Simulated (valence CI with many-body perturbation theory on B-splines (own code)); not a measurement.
# Lr⁹⁰⁺: electric-dipole lines

Calculated by valence CI with perturbative core correlation (CI+MBPT): three valence electrons over a frozen Dirac-Fock core [Ne], a basis of 11 s, 11 p, 10 d, 8 f, 5 g, 2 h functions for each j, with the one-electron correlation potential Σ1 (screened to all orders), the two-electron term Σ2, the three-electron term Σ3, Breit, model QED; selected single and double excitations, second order for the rest, scaled by the run's own slope (own B-spline code, finite nucleus).

No measured spectrum was set against this ion. As an estimate, large intervals hold to a few tenths of a per cent, small ones and those within an open d or f shell to about a per cent.

Lines 1 to 50 of 547 in falling wavelength, among levels below 8353.1 eV, chosen from the strongest by gf and those to the six lowest levels. Wavelengths and rates use the calculated energies. Electric multipoles are in the length gauge, E1 and E2 with the static RPA response of the core. Weak lines are less certain than strong ones. Lines between different terms over intervals too small for the method are left out, as are lines whose strength nearly cancels. The highest levels of a list are the least certain.

Levels are named by their leading jj configuration (3d3/2^4 stands for four electrons in 3d with j = 3/2), which in mixed levels can hold well under half, so a name can repeat and another be missing. Letters in brackets count levels of one name in rising energy.

```csv
λ vac (Å),Upper,Lower,A (s⁻¹),log gf,Branch %
50.81,(3s 3p1/2 3p3/2) J=3/2 [a],(3s^2 3p3/2) J=3/2,3.99e+09,-2.21,0.9
46.43,(3s 3p1/2 3d3/2) J=3/2 [a],(3s 3p1/2 3p3/2) J=3/2 [b],2.62e+09,-2.47,2.2
45.39,(3s 3p1/2 3p3/2) J=5/2,(3s^2 3p3/2) J=3/2,3.81e+10,-1.15,91.5
45.19,(3s 3p1/2 3d5/2) J=7/2,(3s^2 3d5/2) J=5/2,5.41e+10,-0.88,3.5
44.52,(3p1/2 3d3/2 3d5/2) J=9/2,(3s 3d3/2 3d5/2) J=7/2 [a],3.74e+10,-0.95,2.3
44.30,(3p1/2 3d5/2^2) J=9/2,(3s 3d5/2^2) J=7/2,7.17e+10,-0.68,2.5
42.97,(3s 3p1/2 3d3/2) J=3/2 [a],(3s 3p1/2 3p3/2) J=5/2,4.22e+09,-2.33,3.5
42.07,(3s 3p1/2 3p3/2) J=3/2 [b],(3s^2 3p3/2) J=3/2,6.11e+10,-1.19,0.8
42.01,(3s 3p1/2^2) J=1/2,(3s^2 3p1/2) J=1/2,9.78e+10,-1.29,100.0
41.89,(3s^2 4d5/2) J=5/2,(3s^2 4p3/2) J=3/2,5.52e+11,-0.06,0.1
41.53,(3s 3p1/2 3d3/2) J=5/2,(3s 3p1/2 3p3/2) J=3/2 [b],2.82e+10,-1.36,39.4
41.13,(3p1/2^2 3p3/2) J=3/2,(3s 3p1/2 3p3/2) J=3/2 [b],8.64e+10,-1.06,1.8
40.67,(3p1/2^2 3d5/2) J=5/2,(3s 3p1/2 3d5/2) J=3/2,7.36e+10,-0.96,4.2
40.29,(3p1/2 3d5/2^2) J=7/2,(3s 3d5/2^2) J=9/2,9.45e+10,-0.74,2.8
40.17,(3p1/2 3d3/2 3d5/2) J=7/2 [b],(3s 3d3/2 3d5/2) J=9/2,8.48e+10,-0.78,0.2
40.14,(3p1/2^2 3d5/2) J=5/2,(3s 3p1/2 3d5/2) J=5/2 [b],7.71e+10,-0.95,4.4
39.13,(3p1/2 3d5/2^2) J=9/2,(3s 3d5/2^2) J=9/2,6.00e+10,-0.86,2.1
39.02,(3s 3p1/2 3d3/2) J=3/2 [a],(3s 3p1/2 3p3/2) J=3/2 [a],2.17e+10,-1.70,17.8
38.78,(3s 3p1/2 3p3/2) J=1/2,(3s^2 3p3/2) J=3/2,7.24e+10,-1.49,0.1
38.74,(3s 3p1/2 3d3/2) J=5/2,(3s 3p1/2 3p3/2) J=5/2,1.94e+10,-1.58,27.2
38.40,(3p1/2^2 3d3/2) J=3/2,(3s 3p1/2 3d3/2) J=5/2,1.58e+11,-0.85,46.3
38.39,(3p1/2^2 3p3/2) J=3/2,(3s 3p1/2 3p3/2) J=5/2,1.29e+11,-0.94,2.7
38.32,(3p1/2 3p3/2 3d3/2) J=5/2 [b],(3s 3p3/2 3d3/2) J=7/2,1.14e+11,-0.82,0.2
38.27,(3p1/2 3p3/2 3d5/2) J=7/2 [a],(3s 3p3/2 3d5/2) J=9/2,1.10e+11,-0.71,0.3
38.17,(3p1/2^2 3d5/2) J=5/2,(3s 3p1/2 3d5/2) J=7/2,1.45e+11,-0.72,8.3
37.63,(3p1/2 3p3/2 3d5/2) J=9/2,(3s 3p3/2 3d5/2) J=9/2,7.68e+10,-0.79,0.5
36.65,(3p1/2 3d3/2 3d5/2) J=9/2,(3p1/2 3p3/2 3d5/2) J=9/2,6.22e+10,-0.90,3.8
36.05,(3s 3p1/2 3d3/2) J=1/2,(3s 3p1/2 3p3/2) J=3/2 [b],6.99e+09,-2.56,0.0
35.21,(3p1/2^2 3p3/2) J=3/2,(3s 3p1/2 3p3/2) J=3/2 [a],1.98e+10,-1.83,0.4
33.81,(3s 3p1/2 3d3/2) J=3/2 [b],(3s 3p1/2 3p3/2) J=3/2 [b],2.04e+09,-2.85,0.0
33.60,(3s^2 3d3/2) J=3/2,(3s^2 3p3/2) J=3/2,5.31e+08,-3.44,0.0
31.94,(3s 3p1/2 3d3/2) J=3/2 [b],(3s 3p1/2 3p3/2) J=5/2,3.43e+10,-1.68,0.0
31.42,(3s 3p1/2 3d3/2) J=1/2,(3s 3p1/2 3p3/2) J=3/2 [a],1.25e+10,-2.43,0.0
19.31,(3p3/2 3d5/2^2) J=5/2 [a],(3p3/2^2 3d5/2) J=3/2,4.59e+11,-0.81,0.9
19.28,(3p1/2 3d5/2^2) J=9/2,(3s 3d3/2 3d5/2) J=7/2 [b],2.66e+11,-0.83,9.2
18.79,(3s 3p3/2 3d5/2) J=3/2 [a],(3s 3p3/2^2) J=3/2,5.91e+11,-0.90,6.9
18.64,(3s 3d5/2^2) J=5/2,(3s 3p3/2 3d5/2) J=3/2 [b],4.43e+11,-0.86,10.5
18.53,(3s 3d5/2^2) J=9/2,(3s 3p3/2 3d5/2) J=7/2 [b],4.24e+11,-0.66,11.5
18.48,(3d3/2 3d5/2^2) J=7/2 [a],(3p3/2 3d3/2 3d5/2) J=5/2 [c],9.39e+11,-0.41,2.2
18.44,(3p1/2 3d3/2 3d5/2) J=7/2 [b],(3s 3d3/2^2) J=5/2,4.09e+11,-0.78,0.8
18.40,(3p1/2 3d5/2^2) J=9/2,(3s 3d3/2 3d5/2) J=7/2 [a],6.04e+11,-0.51,20.8
18.36,(3s 3d5/2^2) J=7/2,(3s 3p3/2 3d5/2) J=5/2 [b],2.12e+12,-0.07,43.7
18.28,(3d3/2 3d5/2^2) J=9/2,(3p3/2 3d3/2 3d5/2) J=7/2 [c],1.86e+12,-0.03,4.5
18.26,(3d3/2 3d5/2^2) J=7/2 [b],(3p3/2 3d3/2 3d5/2) J=5/2 [d],9.28e+11,-0.43,2.2
18.17,(3p3/2 3d5/2^2) J=11/2,(3p3/2^2 3d5/2) J=9/2,9.27e+11,-0.26,1.9
18.14,(3d3/2 3d5/2^2) J=11/2,(3p3/2 3d3/2 3d5/2) J=9/2 [b],2.28e+12,0.13,5.9
18.12,(3s 3d3/2 3d5/2) J=3/2 [b],(3s 3p3/2 3d3/2) J=1/2 [b],6.23e+11,-0.91,0.7
18.10,(3s 3d3/2 3d5/2) J=7/2 [b],(3s 3p3/2 3d3/2) J=5/2 [c],1.44e+12,-0.25,2.0
18.08,(3s 3d3/2 3d5/2) J=5/2 [b],(3s 3p3/2 3d3/2) J=5/2 [c],5.46e+11,-0.79,0.6
18.07,(3p1/2 3d3/2 3d5/2) J=5/2 [b],(3p1/2 3p3/2 3d3/2) J=3/2 [b],6.04e+11,-0.75,1.1
```

Timing: the run behind this took 69 s of wall time on one thread of Arm Neoverse V1. The host was shared with other jobs.
